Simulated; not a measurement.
Species: Ho2+. Configuration: [Kr] 4d10 4f11 5s2 5p5.5 5f0.5 (fractional occupations, a model configuration). Calculated with a radial shooting solver on a logarithmic mesh with Libxc functionals: Dirac Kohn-Sham, LDA (Slater exchange, Perdew-Zunger correlation), spin-unpolarised, spherical densities, point nucleus; open shells are shared between the two j in proportion to 2j + 1.

Normalised radial functions P(r) = r R(r) (large component), r in bohr:

```
   r/bohr * 5p1/2, o 5p3/2 (the largest magnitude, 0.961, reaches the edge; | marks zero, & curves that meet)
 0.001038                             &
 0.001429                             &
 0.001984                             &
 0.002732                             &
 0.003793                             o*
 0.005223                             o*
  0.00725                             |&
  0.01006                             |o*
  0.01386                             | o*
  0.01924                             |  o*
   0.0265                             |    &
  0.03678                             |     &
  0.05065                             |     &
  0.07032                             |  *o
  0.09761                          * o|
   0.1344                     *o      |
   0.1866                     &       |
    0.257                            o|*
   0.3567                             |         o *
   0.4913                             |           &
    0.682                         *  o|
   0.9467       *  o                  |
    1.304  *o                         |
     1.81        o *                  |
    2.492                   o*        |
     3.46                          o* |
    4.765                             &
    6.615                             &
    9.182                             &
    12.65                             &
    17.55                             &
```

5p1/2: eigenvalue -48.267 eV, 3 radial nodes at r = 0.0846, 0.252, 0.635 bohr, <r> = 1.42 bohr, 90 % of the charge inside 2.09 bohr. 5p3/2: eigenvalue -43.017 eV, 3 radial nodes at r = 0.0916, 0.267, 0.673 bohr, <r> = 1.52 bohr, 90 % of the charge inside 2.23 bohr.

Run time: the run behind this took 0.26 s (wall time) on one thread (processor not recorded).
